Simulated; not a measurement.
C5H7ClO2Sn (`CC1=CC(C)=[O+][Sn-]([Cl])[O]1`) at its PBE0-D4/def2-TZVP geometry, where that method's forces vanish. Total charge 0; spin multiplicity 1. Sn takes the def2 core potential.

```json
{"atom": "C1", "x (Å)": "-1.5985", "y (Å)": "0.5442", "z (Å)": "1.9559"}
{"atom": "C2", "x (Å)": "-0.4871", "y (Å)": "-0.0689", "z (Å)": "1.1672"}
{"atom": "C3", "x (Å)": "-0.4282", "y (Å)": "0.1360", "z (Å)": "-0.2116"}
{"atom": "C4", "x (Å)": "0.5091", "y (Å)": "-0.4259", "z (Å)": "-1.0790"}
{"atom": "C5", "x (Å)": "0.3979", "y (Å)": "-0.1727", "z (Å)": "-2.5477"}
{"atom": "O6", "x (Å)": "1.4840", "y (Å)": "-1.1690", "z (Å)": "-0.7353"}
{"atom": "Sn7", "x (Å)": "2.2798", "y (Å)": "-1.4098", "z (Å)": "1.2353"}
{"atom": "Cl8", "x (Å)": "3.1046", "y (Å)": "0.8497", "z (Å)": "1.2432"}
{"atom": "O9", "x (Å)": "0.3372", "y (Å)": "-0.7591", "z (Å)": "1.8491"}
{"atom": "H10", "x (Å)": "-1.1686", "y (Å)": "1.2626", "z (Å)": "2.6591"}
{"atom": "H11", "x (Å)": "-2.0901", "y (Å)": "-0.2302", "z (Å)": "2.5486"}
{"atom": "H12", "x (Å)": "-2.3299", "y (Å)": "1.0479", "z (Å)": "1.3265"}
{"atom": "H13", "x (Å)": "-1.2004", "y (Å)": "0.7502", "z (Å)": "-0.6517"}
{"atom": "H14", "x (Å)": "-0.4975", "y (Å)": "0.3884", "z (Å)": "-2.8088"}
{"atom": "H15", "x (Å)": "1.2819", "y (Å)": "0.3831", "z (Å)": "-2.8713"}
{"atom": "H16", "x (Å)": "0.4058", "y (Å)": "-1.1265", "z (Å)": "-3.0795"}
```

For each bond, give half the difference of the two atoms' forces along it (eV/Å; positive pushes the atoms apart) under PBE-D4, r2SCAN-D4, B3LYP-D4, ωB97M-V in def2-TZVPP. (Estimate.)

The calculation gave: 
| bond | length (Å) | PBE-D4 | r2SCAN-D4 | B3LYP-D4 | ωB97M-V |
| --- | --- | --- | --- | --- | --- |
| C1–C2 | 1.494 | -0.15 | -0.02 | 0.06 | 0.16 |
| C1–H10 | 1.093 | 0.11 | -0.02 | -0.06 | -0.10 |
| C1–H11 | 1.092 | 0.11 | -0.03 | -0.06 | -0.09 |
| C1–H12 | 1.089 | 0.10 | -0.04 | -0.06 | -0.08 |
| C2–C3 | 1.395 | -0.09 | -0.05 | -0.04 | -0.02 |
| C3–C4 | 1.395 | -0.10 | -0.05 | -0.04 | -0.02 |
| C3–H13 | 1.080 | 0.07 | -0.06 | -0.11 | -0.12 |
| C4–C5 | 1.494 | -0.15 | -0.02 | 0.06 | 0.16 |
| C4–O6 | 1.273 | 0.65 | 0.38 | 0.21 | 0.12 |
| C5–H14 | 1.089 | 0.10 | -0.04 | -0.06 | -0.08 |
| C5–H15 | 1.093 | 0.11 | -0.02 | -0.06 | -0.09 |
| C5–H16 | 1.092 | 0.11 | -0.03 | -0.06 | -0.09 |
| O6–Sn7 | 2.139 | 0.09 | -0.11 | 0.13 | -0.09 |
| Sn7–Cl8 | 2.405 | 0.26 | 0.05 | 0.30 | -0.03 |

B3LYP here is the variant with VWN-RPA as its local correlation; programs differ in this.

All numbers were calculated with an electronic-structure code.

Wall times of runs on this molecule (16 atoms): PBE0-D4/def2-TZVPP single point, 6 s; B3LYP-D4/def2-TZVPP single point, 7 s; B97M-V/def2-TZVPP single point, 7.5 s; PBE-D4/def2-TZVPP single point, 8 s; wB97M-V/def2-TZVPP single point, 10 s; PBE0-D4/def2-TZVP relaxation, 1.8 min. They ran on one NVIDIA H100 GPU, with 5 threads of AMD EPYC 7R13. The hosts and some GPUs were shared, and the program was a development build.
